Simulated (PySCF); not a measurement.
## Electron correlation in At⁵⁷⁺ (astatine, charge +57)

Starting occupation: [Ar] 3d10. All numbers are calculated (PySCF 2.14, X2C-1e with screened-nucleus spin-orbit coupling, Gaussian nucleus, in an uncontracted even-tempered set (17 s from 5.9 bohr⁻², ratio 2.6; 15 p from 7.7 bohr⁻², ratio 2.6; 10 d from 7.7 bohr⁻², ratio 2.6; 5 f from 7.9 bohr⁻², ratio 2.8)). Frozen: [Ar]; 10 electrons correlated; the 96 highest virtual spinors left out.

MP2 pair energies summed by pair of shells (mhartree):

```
       pair   energy  share (%)
3d3/2-3d5/2  -190.30       49.6
3d5/2-3d5/2  -134.89       35.2
3d3/2-3d3/2   -58.41       15.2
```

Total MP2 correlation energy: -383.60 mhartree.

The virtual space was cut to 70 spinors, which keep -379.17 of the -383.60 mhartree of MP2 correlation.

| level | correlation energy (mhartree) |
| --- | --- |
| CCSD | -376.19 |
| (T) | -0.11 |
| CCSD(T) | -376.30 |

Diagnostics: T1 = 3.6e-05, largest double amplitude 0.004.

Cost of the coupled-cluster step: 65 s of wall time on 1 thread of Neoverse-V2 (shared host), for 10 occupied and 70 virtual spinors.

At this charge the one-electron X2C treatment keeps the bare 1/r₁₂, with no two-electron picture change or Breit term. The effect here is smaller than on the frozen 1s shell.
